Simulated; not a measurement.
All-electron atom: Bk II in [Rn] 5f9 7s1. All-electron calculation, Dirac Kohn-Sham, PBE, spin-unpolarised, spherical densities, point nucleus; open shells are shared between the two j in proportion to 2j + 1; speed of light set to 205.554 atomic units (1.5 times the physical value, a model run). Program: a radial shooting solver on a logarithmic mesh with Libxc functionals.

Normalised radial functions P(r) = r R(r) (large component), r in bohr:

```
   r/bohr * 6s1/2, o 5f5/2 (the largest magnitude, 1, reaches the edge; | marks zero, & curves that meet)
 0.002198                             o *
 0.002579                             o *
 0.003027                             o  *
 0.003552                             o  *
 0.004168                             o  *
 0.004891                             o  *
  0.00574                             o  *
 0.006736                             o  *
 0.007905                             o  *
 0.009276                             o  *
  0.01097                             o *
  0.01288                             o *
  0.01511                             o*
  0.01773                             &
  0.02081                            *o
  0.02442                          *  o
  0.02866                         *   o
  0.03363                        *    o
  0.03947                        *    |o
  0.04632                        *    |o
  0.05435                          *  |o
  0.06378                            *| o
  0.07485                             | *o
  0.08854                             |    &
   0.1039                             |     o*
   0.1219                             |      * o
   0.1431                             |   *      o
   0.1679                             *            o
   0.1971                       *     |             o
   0.2312                    *        |             o
   0.2714                   *         |           o
   0.3185                        *    |       o
   0.3737                             | &
   0.4386                       o     |         *
   0.5146               o             |             *
   0.6039         o                   |            *
   0.7144    o                        |    *
   0.8384  o                    *     |
   0.9839   o        *                |
    1.155    *o                       |
    1.355  *      o                   |
     1.59     *       o               |
    1.866          *      o           |
     2.19                *   o        |
     2.57                     * o     |
    3.015                         &   |
    3.539                           & |
    4.153                            &|
    4.912                            o*
    5.765                             &
    6.765                             &
    7.939                             &
    9.316                             &
    10.93                             &
    12.83                             &
```

6s1/2: eigenvalue -48.823 eV, 5 radial nodes at r = 0.0173, 0.0667, 0.166, 0.359, 0.768 bohr, <r> = 1.48 bohr, 90 % of the charge inside 2.11 bohr. 5f5/2: eigenvalue -14.172 eV, 1 radial node at r = 0.387 bohr, <r> = 1.16 bohr, 90 % of the charge inside 1.85 bohr.

Run time: the run behind this took 0.24 s (wall time) on one thread (processor not recorded).
